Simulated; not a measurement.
Reactions of Ge₂H₆O (`[OH][GeH2][GeH3]`).

Program: an electronic-structure code. Geometries: PBE0-D4/def2-TZVP. ΔE: electronic, gas phase. CBS: MP2 limit from def2 TZ/QZ plus the TZ coupled-cluster correction, frozen cores. This one scheme is used for every species. def2 core potentials past Kr. For Ge, Sb outer-core shells are correlated without core-valence functions, which leaves a few kJ/mol of doubt a bond. Scalar relativity is left out up to krypton. Each species was taken in one conformer, which may not be the lowest.

| reaction | CCSD/CBS(def2) (eV) | CCSD(T)/CBS(def2) (eV) |
| --- | --- | --- |
| `[OH][GeH2][GeH3]` + `C[SiH2]O` → `C[SiH2][O][GeH3]` + `[OH][GeH3]` | -0.10 | -0.09 |
| `[OH][GeH2][GeH3]` + `BNC=C` → `B[N]([GeH3])C=C` + `[OH][GeH3]` | 0.31 | 0.28 |
| `[OH][GeH2][GeH3]` + `[NH2][GeH2][F]` → `[F][GeH2][NH][GeH3]` + `[OH][GeH3]` | 0.20 | 0.20 |
| `[OH][GeH2][GeH3]` + `[NH2][SbH][CH2]O` → `[OH][GeH2][GeH2][OH]` + `[CH3][SbH][NH2]` | -1.28 | -1.28 |
| `[OH][GeH2][GeH3]` + `N[SiH](O)Cl` → `[OH][GeH2][NH][SiH](O)Cl` + GeH₄ | -0.11 | -0.13 |
| `[OH][GeH2][GeH3]` + `O[SiH2]C#C[SiH2]O` → `O[SiH2]C#[C][GeH2][OH]` + `O[SiH2][GeH3]` | 0.38 | 0.38 |
| `[OH][GeH2][GeH3]` + `[SiH3][SiH2]S` → `[SiH3][SiH2][S][GeH3]` + `[OH][GeH3]` | -0.23 | -0.25 |
| `[OH][GeH2][GeH3]` + `SS` → `[OH][GeH2][S]S` + GeH₄ | -0.31 | -0.34 |
| `[OH][GeH2][GeH3]` + `C[SiH2][GeH3]` → `[CH3][GeH2][GeH3]` + `O[SiH2][GeH3]` | -0.57 | -0.56 |
| `[OH][GeH2][GeH3]` + H₂ → `[OH][GeH3]` + GeH₄ | 0.05 | 0.09 |

Largest T1 diagnostic: 0.013, for `BNC=C`.

Wall times of runs on species here (2 to 13 atoms): PBE0-D4/def2-TZVP relaxation (24 runs), 0.15 s to 1.8 min each on 2 to 4 threads, plus one NVIDIA H100 GPU for 4 of the runs; PBE0-D4/def2-TZVP vibrational analysis (19 runs), 0.15 s to 4.1 min each on 2 to 4 threads, plus one NVIDIA H100 GPU for one of the runs. They ran on various AMD EPYC, Arm Neoverse and Intel Xeon processors (where recorded). Some hosts and some GPUs were shared, so the times are rough. The program was a development build.
